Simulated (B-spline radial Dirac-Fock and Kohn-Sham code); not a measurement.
## Form factor and incoherent scattering function of Bk⁴⁵⁺

System: berkelium as Bk⁴⁵⁺, configuration [Kr] 4d10 4f6.

Level of theory: relativistic Hartree-Fock (Dirac-Fock) wave functions, averaged over the configuration; a radial B-spline solver. f₀ is the Fourier transform of the spherical electron density, S the Waller-Hartree incoherent function, and s = sin θ/λ. The electron scattering factor follows from the Mott-Bethe formula f_e = 0.023934 Å⁻¹·(Z − f₀)/s².

| s (Å⁻¹) | f₀ | S | f_e (Å) |
| --- | --- | --- | --- |
| 0 | 52.000 | 0.000 | – |
| 0.05 | 51.948 | 0.039 | 431.309 |
| 0.1 | 51.793 | 0.154 | 108.199 |
| 0.15 | 51.536 | 0.345 | 48.362 |
| 0.2 | 51.179 | 0.608 | 27.417 |
| 0.25 | 50.726 | 0.942 | 17.720 |
| 0.3 | 50.180 | 1.340 | 12.451 |
| 0.35 | 49.546 | 1.800 | 9.271 |
| 0.4 | 48.830 | 2.316 | 7.206 |
| 0.45 | 48.037 | 2.881 | 5.787 |
| 0.5 | 47.174 | 3.491 | 4.770 |
| 0.6 | 45.265 | 4.818 | 3.440 |
| 0.7 | 43.162 | 6.249 | 2.630 |
| 0.8 | 40.924 | 7.741 | 2.097 |
| 0.9 | 38.612 | 9.253 | 1.725 |
| 1 | 36.282 | 10.757 | 1.453 |
| 1.1 | 33.983 | 12.230 | 1.246 |
| 1.2 | 31.759 | 13.656 | 1.084 |
| 1.4 | 27.666 | 16.347 | 0.847 |
| 1.6 | 24.178 | 18.818 | 0.681 |
| 1.8 | 21.343 | 21.094 | 0.559 |
| 2 | 19.119 | 23.204 | 0.466 |
| 2.5 | 15.510 | 27.832 | 0.312 |
| 3 | 13.304 | 31.568 | 0.223 |
| 3.5 | 11.472 | 34.496 | 0.167 |
| 4 | 9.767 | 36.802 | 0.130 |
| 5 | 7.077 | 40.238 | 0.086 |
| 6 | 5.564 | 42.726 | 0.061 |

f₀ starts at the number of electrons, 52, and has fallen to half at s ≈ 1.50 Å⁻¹. The sum of ⟨r²⟩ over the electrons is 2.817 bohr². For an ion f_e diverges as s goes to zero, because of the net charge.

Values without a named source are computed, but for edge energies of neutral atoms, which are taken from tables.
